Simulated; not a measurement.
Isoelectronic series with 31 electrons, all held in the configuration [Ar] 3d10 4s2 4p1, which need not be the ground one along the series. Calculated with a radial shooting solver on a logarithmic mesh with Libxc functionals: Dirac Kohn-Sham, BLYP, spin-unpolarised, spherical densities, finite nucleus; open shells fill j = l - 1/2 first; Fermi nuclear charge, rms radius of each element as measured or else 0.836 A^(1/3) + 0.57 fm. Total energies (hartree) and mean radii <r> (bohr) (* marks an orbital that is empty in some or all of the ions):

ion    E (hartree)  4p3/2*   4p1/2   4s1/2   3d5/2   3d3/2
Am64+  -26912.7394  0.2913  0.2665  0.2723  0.1309  0.1257
Cm65+  -27604.2392  0.2873  0.2621  0.2680  0.1293  0.1240
Bk66+  -28307.8254  0.2833  0.2579  0.2637  0.1276  0.1224
Cf67+  -29024.0916  0.2795  0.2537  0.2596  0.1260  0.1207
Es68+  -29753.6980  0.2758  0.2496  0.2556  0.1245  0.1191
Fm69+  -30496.5373  0.2721  0.2457  0.2516  0.1230  0.1176
Md70+  -31253.4425  0.2686  0.2418  0.2477  0.1215  0.1160
No71+  -32024.5171  0.2651  0.2379  0.2439  0.1201  0.1145
Lr72+  -32809.6008  0.2617  0.2342  0.2402  0.1187  0.1131
Rf73+  -33610.0708  0.2584  0.2305  0.2365  0.1173  0.1117
Db74+  -34425.8556  0.2551  0.2269  0.2329  0.1159  0.1103
Sg75+  -35257.3823  0.2520  0.2233  0.2294  0.1146  0.1089
Bh76+  -36105.1027  0.2489  0.2198  0.2259  0.1133  0.1076
Hs77+  -36969.7742  0.2458  0.2164  0.2225  0.1121  0.1063
Mt78+  -37850.3086  0.2429  0.2130  0.2191  0.1108  0.1050
Ds79+  -38748.8575  0.2400  0.2096  0.2158  0.1096  0.1037
Rg80+  -39666.4593  0.2371  0.2064  0.2126  0.1084  0.1025
Cn81+  -40602.3711  0.2344  0.2031  0.2094  0.1073  0.1013

Timing: 18 timed runs behind this needed 0.12 to 0.13 s of wall time each (median 0.12 s), on one thread (processor not recorded).
